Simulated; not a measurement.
`C=C([SiH3])BN`. Total charge 0; spin multiplicity 1.

Z-matrix (Å, degrees):
```
Si
C 1 1.864
H 1 1.491 2 110.9
H 1 1.491 2 111.0 3 -118.1
H 1 1.487 2 110.6 3 121.0
B 2 1.560 1 122.9 3 57.2
C 2 1.340 1 118.8 3 -122.8
N 6 1.392 2 122.4 1 -1.9
H 6 1.201 2 119.7 1 178.3
H 7 1.088 2 123.1 1 0.3
H 7 1.089 2 121.1 1 -179.7
H 8 1.005 6 122.6 2 -179.8
H 8 1.007 6 124.2 2 -0.3
```

Question: What are the harmonic wavenumbers in cm⁻¹ at PBE0-D4/def2-TZVP (finite differences of forces, unscaled)? (Best estimate.)

Answer: The calculation gave: 28i, 122, 147, 276, 298, 430, 540, 581, 584, 656, 713, 750, 873, 920, 925, 936, 957, 983, 1030, 1140, 1223, 1381, 1455, 1646, 1655, 2198, 2204, 2221, 2582, 3108, 3187, 3611, 3710.

Wall-clock time of a run on this molecule: PBE0-D4/def2-TZVP vibrational analysis, 3.3 min. It ran on 4 threads of Arm Neoverse V1. Shared host; development build.
